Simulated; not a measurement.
`N[Si]1(O)CO1` + H–F → `N[Si]1(F)CO1` + H₂O at 400 K and 1 bar (ligand exchange at the Si–O bond).

Calculated with an electronic-structure code (gas phase, PBE0-D4/def2-TZVP geometries, no zero-point term in ΔE). CBS: MP2 limit from def2 TZ/QZ plus the TZ coupled-cluster correction, frozen cores. This one scheme is used for every species. One conformer a species, not always the lowest.

```tsv
species	CCSD(T)/CBS energy (Eh)	H − E (kJ/mol)	S (J/(mol·K))
`N[Si]1(O)CO1`	-535.26988	220.3	367.7
H–F	-100.39570	36.5	182.2
`N[Si]1(F)CO1`	-559.29942	187.9	352.9
H₂O	-76.37941	69.8	198.6
```

H − E and S are ideal-gas, rigid-rotor, harmonic terms from PBE0-D4/def2-TZVP, for one conformer and one mirror image of each species. 1 Eh = 2625.50 kJ/mol, R = 8.31446 J/(mol·K).

Task: By hand: ΔE, ΔH, ΔS and ΔG.

Result: ΔE = (-559.29942) + (-76.37941) − (-535.26988) − (-100.39570) = -0.01325 Eh = -34.8 kJ/mol. Δ(H − E) = 187.9 + 69.8 − 220.3 − 36.5 = 0.9, so ΔH = -33.9 kJ/mol. ΔS = 352.9 + 198.6 − 367.7 − 182.2 = 1.6 J/(mol·K). ΔG = -33.9 − 400 × (1.6)/1000 = -34.5 kJ/mol.

Task: By hand: the equilibrium constant, and the temperature at which ΔG would vanish if ΔH and ΔS stayed fixed.

Result: log₁₀ K = −ΔG/(RT ln 10) = 4.5. ΔH and −TΔS have one sign here, so there is no such temperature. One of them is within its doubt of zero, so this could turn.

The number of gas molecules stays the same, so ΔS is small and ΔH decides. A doubt of 5 kJ/mol in ΔE shifts log₁₀ K by 0.7 here. Other conformers and mirror images would add mixing entropy, several J/(mol·K) or more a flexible species. These are equilibria of isolated gas molecules and say nothing of rates. Largest T1 diagnostic: 0.012 (customary marks: 0.02 for closed shells, 0.045 for open ones).

Wall-clock times of runs on species here (2 to 10 atoms): PBE0-D4/def2-TZVP relaxation (4 runs), 0.76 to 56 s each; PBE0-D4/def2-TZVP vibrational analysis (4 runs), 0.8 s to 1.9 min each. They ran on 2 to 4 threads of Intel Xeon 6975P-C or Intel Xeon Platinum 8375C (where recorded). Some hosts were shared, so the times are rough. The program was a development build.
